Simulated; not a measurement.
One change: `BrC1BC1` becomes `NCC1BC1`.

PBE0-D4/def2-TZVP geometries, multiplicity 1. Each molecule was computed in one conformer, which needn't be the lowest.

Scalar relativity is left out up to krypton. Spin–orbit coupling is left out; it splits and shifts lone-pair levels of the heavy atoms by tenths of an eV.

```
                                        property  `BrC1BC1`
         HOMO–LUMO gap (ωB97M-V/def2-TZVPP) / eV       9.55
           HOMO energy (ωB97M-V/def2-TZVPP) / eV      -9.47
            HOMO–LUMO gap (PBE0/def2-TZVPP) / eV       5.32
               LUMO energy (PBE/def2-TZVPP) / eV      -2.93
size of the dipole moment (B3LYP/def2-TZVPP) / D       1.79
             HOMO energy (B3LYP/def2-TZVPP) / eV      -7.04
```

Q: Give the same properties after the change, and the shifts. (Estimate.)

A: the program gave:
```json
{"property": "HOMO–LUMO gap (ωB97M-V/def2-TZVPP) / eV", "`NCC1BC1`": "9.96", "shift": "0.41"}
{"property": "HOMO energy (ωB97M-V/def2-TZVPP) / eV", "`NCC1BC1`": "-9.24", "shift": "0.23"}
{"property": "HOMO–LUMO gap (PBE0/def2-TZVPP) / eV", "`NCC1BC1`": "5.61", "shift": "0.29"}
{"property": "LUMO energy (PBE/def2-TZVPP) / eV", "`NCC1BC1`": "-2.25", "shift": "0.68"}
{"property": "size of the dipole moment (B3LYP/def2-TZVPP) / D", "`NCC1BC1`": "1.31", "shift": "-0.48"}
{"property": "HOMO energy (B3LYP/def2-TZVPP) / eV", "`NCC1BC1`": "-6.61", "shift": "0.43"}
```

With PBE0 the HOMO rises by 0.42 eV and the LUMO rises by 0.70 eV, so the gap widens by about 0.28 eV. PBE moves the HOMO by 0.64 eV and ωB97M-V by 0.23 eV. Dipoles are sizes alone; their direction can turn.

B3LYP here is the variant with VWN-RPA as its local correlation; programs differ in this.

Positive LUMOs are unbound, so they and the gaps depend on the basis.

Wall-clock times of runs on species here (8 to 13 atoms): PBE0-D4/def2-TZVPP single point (2 runs), 2.9 to 3.2 s each on 2 to 4 threads; B97M-V/def2-TZVPP single point, 11 s on 2 threads; wB97M-V/def2-TZVPP single point (2 runs), 13 to 14 s each on 2 to 4 threads; PBE0-D4/def2-TZVP relaxation (2 runs), 39 to 47 s each on 2 to 4 threads; PBE0-D4/def2-TZVP vibrational analysis, 2.2 min on 2 threads. They ran on Arm Neoverse V1 or Arm Neoverse V2. The hosts were shared, and the program was a development build.
